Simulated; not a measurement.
The numbers below are computed, except where a source is named.
All-electron atom: Fe III in [Ar] 3d6 (the NIST ground configuration). Code: a radial shooting solver on a logarithmic mesh with Libxc functionals. Model: Dirac Kohn-Sham, LDA (Slater exchange, Perdew-Wang correlation), spin-unpolarised, spherical densities, point nucleus; open shells are shared between the two j in proportion to 2j + 1.

Unscreened Slater integrals over Kohn-Sham orbitals (cm^-1). Large and small components are both included.

| integral | value |
|---|---|
| F0(3d5/2,3d5/2) | 188910 |
| F2(3d5/2,3d5/2) | 86022 |
| F4(3d5/2,3d5/2) | 53244 |
| F0(3d5/2,3d3/2) | 189340 |
| F2(3d5/2,3d3/2) | 86219 |
| G2(3d5/2,3d3/2) | 86155 |
| G4(3d5/2,3d3/2) | 53329 |
| F0(3d5/2,3p3/2) | 206960 |
| F2(3d5/2,3p3/2) | 96564 |
| G1(3d5/2,3p3/2) | 119820 |
| G3(3d5/2,3p3/2) | 72178 |
| F0(3d5/2,3p1/2) | 207980 |
| G3(3d5/2,3p1/2) | 72447 |
| F0(3d3/2,3d3/2) | 189770 |
| F2(3d3/2,3d3/2) | 86418 |
| F0(3d3/2,3p3/2) | 207480 |
| F2(3d3/2,3p3/2) | 96831 |
| G1(3d3/2,3p3/2) | 120110 |
| G3(3d3/2,3p3/2) | 72361 |
| F0(3d3/2,3p1/2) | 208510 |
| G1(3d3/2,3p1/2) | 120740 |
| F0(3p3/2,3p3/2) | 230290 |
| F2(3p3/2,3p3/2) | 114780 |
| F0(3p3/2,3p1/2) | 231560 |
| G2(3p3/2,3p1/2) | 115320 |
| F0(3p1/2,3p1/2) | 232860 |

Timing: the run behind this took 0.08 s on one thread of Arm Neoverse V2. The host was shared, so the time is rough.
